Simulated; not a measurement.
One start relaxed at several levels (unnamed code in def2-TZVP; PBE unrestricted, r2SCAN unrestricted, B3LYP (VWN5) unrestricted, PBE0 unrestricted): Ge2H4, multiplicity 1.

```xyz
6

Ge    -1.0208     0.0398     0.2341
Ge     1.0917     0.0231     0.1799
H     -1.8804    -1.2518     0.5577
H     -1.8491     1.0684    -0.5665
H      1.8258     1.3647    -0.1448
H      1.8327    -1.2442    -0.2604
```
Charge 0, spin multiplicity 1.

Bonds are judged by distance (1.2 times the sum of covalent radii, 1.32 for bridging hydrogen, 1.5 where pieces are held stiffly; atoms across a flat four-ring of two O, N, S or halogen bridges, and doubly bridged s-block atoms, are not joined).

```tsv
level	first stationary point	lowering from it (kcal/mol)	final structure	point group	Ge–Ge bonds (Å)	Ge–H bonds (Å)	lowest mode (cm⁻¹)	rough cost (core-s, shared machine)
PBE	minimum	0.0	same bonds	C2h	2.299	1.555	280	80
r2SCAN	minimum	0.0	same bonds	C2h	2.266	1.537	290	200
B3LYP (VWN5)	minimum	0.0	same bonds	C2h	2.302	1.547	275	200
PBE0	minimum	0.0	same bonds	C2h	2.267	1.539	286	200
```

No other multiplicity that converged ends lower. At the end point <S²> = 0.00.
